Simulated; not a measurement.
Dispersion coefficients C6 (hartree bohr^6) between ground-configuration atoms and ions, from the Casimir-Polder integral (3/pi) of alpha_A(iw) alpha_B(iw). All-electron calculation, scalar-relativistic Kohn-Sham, LB94 model potential, spin-polarised, spherical densities, finite nucleus; open shells are filled with parallel spins first (spin-orbit coupling, left out, can overturn this in heavy ions); Fermi nuclear charge, rms radius of each element as measured or else 0.836 A^(1/3) + 0.57 fm. Program: a radial shooting solver on a logarithmic mesh with Libxc functionals. Response by self-consistent Sternheimer equations with the Hartree and adiabatic LDA kernel, the relativistic mass of each level held fixed and spin-orbit coupling left out. For heavy and open-shell atoms this level of theory can miss by tens of per cent.

C6,Tb2+,Ir2+,Kr+,Pb2+,Nb,Li
Tb2+,45.41,,,,,
Ir2+,53.53,63.33,,,,
Kr+,53.35,63.64,65.19,,,
Pb2+,60.40,71.66,72.39,81.32,,
Nb,147.5,178.7,189.4,208.8,732.1,
Li,120.0,146.0,158.4,175.1,816.2,1188

Static polarisabilities (bohr^3): Tb2+ ([Xe] 4f9) 8.164, Ir2+ ([Xe] 4f14 5d7) 9.779, Kr+ ([Ar] 3d10 4s2 4p5) 10.65, Pb2+ ([Hg]) 11.90, Nb ([Kr] 4d4 5s1) 71.11, Li ([He] 2s1) 149.9. The combination rule 2 Ca Cb / ((alpha_b/alpha_a) Ca + (alpha_a/alpha_b) Cb) gives 120.1 for Li-Tb2+, against 120.0 from the integral.

Run times: 6 timed runs behind this took 0.17 to 2 s of wall time each (median 1.5 s), on one thread (processor not recorded).
